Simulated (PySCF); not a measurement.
## Assigning NMR signals

Geometry (Å), atoms numbered from 1 in this order:
```xyz
25

Si   -2.9307    1.2585   -0.1259
N    -1.8888   -0.0966    0.2144
Si   -2.4639   -1.7026    0.5896
C    -0.4475    0.2170    0.2514
C     0.3026   -0.3248   -0.9655
B     1.8626   -0.3396   -0.8561
C     2.5365   -0.2799    0.5533
C     1.6511    0.2569    1.6779
C     0.2070   -0.2206    1.5621
H    -4.3418    0.7791   -0.1895
H    -2.5608    1.9055   -1.4259
H    -2.8170    2.3162    0.9307
H    -1.6189   -2.7385   -0.0854
H    -2.4550   -2.0210    2.0535
H    -3.8666   -1.8113    0.0946
H    -0.3564    1.3214    0.2214
H    -0.0752    0.1144   -1.9033
H     0.0840   -1.4119   -1.0717
H     2.5360   -0.5363   -1.8470
H     2.7678   -1.3553    0.7304
H     3.5297    0.1988    0.5314
H     1.6563    1.3612    1.6480
H     2.0544   -0.0159    2.6670
H    -0.3948    0.1626    2.4017
H     0.1759   -1.3255    1.6345
```

- coordinates at the PBE0-D3(BJ)/def2-SVP level
- σ from GIAO-PBE0/pcSseg-1
- program: PySCF 2.14.0 with density-fitted response routines
- one conformer, fast rotation and ring inversion assumed for equivalent nuclei, non-relativistic Hamiltonian, gas phase

Shifts are taken against calculated references (same method and geometry level): TMS for 13C and 1H.

**Question.** Assign these signals to the numbered atoms. 13C{1H} NMR (computed): δ 56.4 (CH), 38.4 (CH2), 36.6 (CH2), 29.4 (CH2), 26.1 (CH2).

**Answer.** 
```tsv
δ (ppm)	atoms	environment	reason
56.4	C4	sp3 CH bonded to N	the inductive effect lowers its shielding
38.4	C9	sp3 CH2 in a ring	aliphatic region, no heteroatom directly attached
36.6	C5	sp3 CH2 bonded to B	–
29.4	C7	sp3 CH2 bonded to B	–
26.1	C8	sp3 CH2 in a ring	saturated and bonded to C and H only
```

C9 and C5 lie closer than the usual error of such a calculation, so a measured spectrum could show them in the other order.

**Question.** Assign these signals to the numbered atoms. 1H NMR (500 MHz, computed): δ 7.62 (br, 1H), 4.65 (s, 6H), 2.70 (m, 1H), 2.30 (m, 1H), 2.04 (m, 1H), 1.93 (m, 1H), 1.89 (m, 1H), 1.52 (m, 1H), 1.37 (m, 1H), 1.36 (m, 1H), 0.70 (m, 1H).

**Answer.** 
7.62 → H19, hydrogen on a boron bonded to 2 C, in a 6-membered ring
4.65 → H10/H11/H12/H13/H14/H15, hydrogen on a silicon bonded to N
2.70 → H16, hydrogen on an sp3 CH bonded to N: its carbon carries N, which withdraws density
2.30 → H17, hydrogen on an sp3 CH2 bonded to B
2.04 → H21, hydrogen on an sp3 CH2 bonded to B
1.93 → H23, hydrogen on an sp3 CH2 in a ring
1.89 → H24, hydrogen on an sp3 CH2 in a ring
1.52 → H22, hydrogen on an sp3 CH2 in a ring
1.37 → H18, hydrogen on an sp3 CH2 bonded to B
1.36 → H25, hydrogen on an sp3 CH2 in a ring
0.70 → H20, hydrogen on an sp3 CH2 bonded to B

H21 and H23; H23 and H24; H18 and H25 lie closer than the usual error of such a calculation, so a measured spectrum could show them in the other order.

Hydrogens on boron are broadened and split by 11B (spin 3/2, 80 %) and 10B (spin 3). A carbon bonded to boron is broadened by the quadrupolar boron nucleus and is often missing from a measured spectrum. Shifts are as computed. Against solution values, carbons near 30 ppm lie about +2 ppm off and those near 130 ppm about +5 ppm. Of 1309 compounds with measured shifts, 239 miss one by over three times the rms of a fit or turn the order of signals round; such compounds aren't used in these exercises. Multiplicities follow the n + 1 count of equivalent neighbours, as no J values were calculated; m marks all less simple cases, F and P coupling included.

Time and hardware: the PBE0/pcSseg-1 NMR shielding run behind this (25 atoms in its input) took 62 s (wall time) on one thread of Arm Neoverse V1, with a peak memory of 1.3 GiB. The host was shared with other jobs, which can slow a run.
